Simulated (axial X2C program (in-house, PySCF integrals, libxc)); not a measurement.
# Working with the constants of NaAt⁺

A bond curve at the CCSD(T) level, with spin–orbit coupling, was computed with an in-house relativistic program for diatomic molecules (basis At dyall-cv3z [12s14p10d5f1g], Na dyall-cv3z [9s8p5d2f] (cores contracted in-house)) for the state Ω = 3/2 (⟨Sz⟩ = 0.50, ⟨Lz⟩ = 1.00 at HF). Its fit gives Re = 3.2443 Å, ωe = 124.6 cm⁻¹, ωexe = 1.13 cm⁻¹ and αe = 8.143e-04 cm⁻¹; the masses are 209.9871 and 22.9898 u. Two-component means X2C with spin–orbit coupling and atomic mean-field Coulomb and Gaunt terms.

Correlated methods: 7 electrons correlated (number of frozen shells: At 5 s, 4 p, 3 d, 1 f; Na 2 s, 1 p), 255 virtual spin orbitals or spinors in MP2, 62 natural virtuals in coupled cluster.

**Question.** Find the reduced mass, Be and the force constant.

**Answer.** From the CCSD(T) values: μ = 20.7212 u. Be = 16.8576/(μ Re²) = 0.07729 cm⁻¹. k = 5.8918×10⁻⁷ μ ωe² = 0.19 mdyn/Å.

**Question.** Estimate De from a Morse curve and compare with the computed well depth of 0.473 eV to At + Na+.

**Answer.** De(Morse) = ωe²/(4ωexe) = 0.426 eV against 0.473 eV computed, a ratio of 0.90. For De the Morse form works well here.

**Question.** Estimate the centrifugal constant by the Kratzer relation.

**Answer.** D = 4Be³/ωe² = 1.19e-07 cm⁻¹.

**Question.** A Morse curve ties αe to the other constants (Pekeris). How well does that hold?

**Answer.** αe(Morse) = 6Be²/ωe × (√(ωexe/Be) − 1) = 8.123e-04 cm⁻¹; the CCSD(T) curve gives 8.143e-04 cm⁻¹, a ratio of 1.00.

**Question.** Where do the fundamental and the first overtone lie?

**Answer.** ν(1←0) = ωe − 2ωexe = 122.3 cm⁻¹; ν(2←0) = 2ωe − 6ωexe = 242.4 cm⁻¹.

The state is one determinant whose occupation by symmetry is held fixed; it was picked as the lowest of a PBE0 search that is not exhaustive. De is counted from the lowest determinant-based energies of the atoms at the same level, without counterpoise correction. Coupled cluster ran in a truncated set of natural virtual spinors; the MP2 energy of the rest was added. (T) has no such correction and the atoms are truncated less, which lowers De at CCSD(T) by a hundredth of an eV or more. With the outer-core shells frozen, correlated bond lengths of heavy atoms tend to come out a few hundredths of an ångström too long. Other states lie close and PBE0, whose exact exchange favours high spin, may order them wrongly; the determinant shown need not be the ground state. The nearest other 2c determinant of the search, Ω = 1/2, lies 0.44 eV up at the distance of the search.

The run behind this (2 atoms in its input) took 13 s of wall time on one thread of Arm Neoverse V1. The host was shared with other jobs.
